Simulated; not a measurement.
The same group exchange along the group F, Cl, Br, I.

Calculated with an electronic-structure code (gas phase, PBE0-D4/def2-TZVP geometries, no zero-point term in ΔE). CCSD(T)/CBS adds triple-zeta CCSD(T) − MP2 to the extrapolated MP2 energy (def2 sets, frozen cores). This one scheme is used for every species. DFT in def2-TZVPP. def2 core potentials past Kr. For Br, I outer-core shells are correlated without core-valence functions, which leaves a few kJ/mol of doubt a bond. Scalar relativity is left out up to krypton.

| reaction | CCSD(T)/def2-SVP (kJ/mol) | ωB97M-V (kJ/mol) | CCSD/CBS(def2) (kJ/mol) | CCSD(T)/CBS(def2) (kJ/mol) |
| --- | --- | --- | --- | --- |
| `[F][Al]([F])[F]` + CH₄ → `[CH3][Al]([F])[F]` + H–F | 177 | 164 | 170 | 168 |
| `[Cl][Al]([Cl])[Cl]` + CH₄ → `[CH3][Al]([Cl])[Cl]` + HCl | 157 | 148 | 152 | 151 |
| `[Br][Al]([Br])[Br]` + CH₄ → `[CH3][Al]([Br])[Br]` + HBr | 153 | 147 | 154 | 153 |
| `[I][Al]([I])[I]` + CH₄ → `[CH3][Al]([I])[I]` + HI | 146 | 141 | 149 | 150 |

Largest T1 diagnostic: 0.013, for `[F][Al]([F])[F]`.

Wall times of runs on species here: PBE0-D4/def2-TZVP vibrational analysis (12 runs), 1.2 s to 1.8 min each. They ran on 2 to 4 threads of various AMD EPYC and Arm Neoverse processors (where recorded). Some shared hosts; development build.
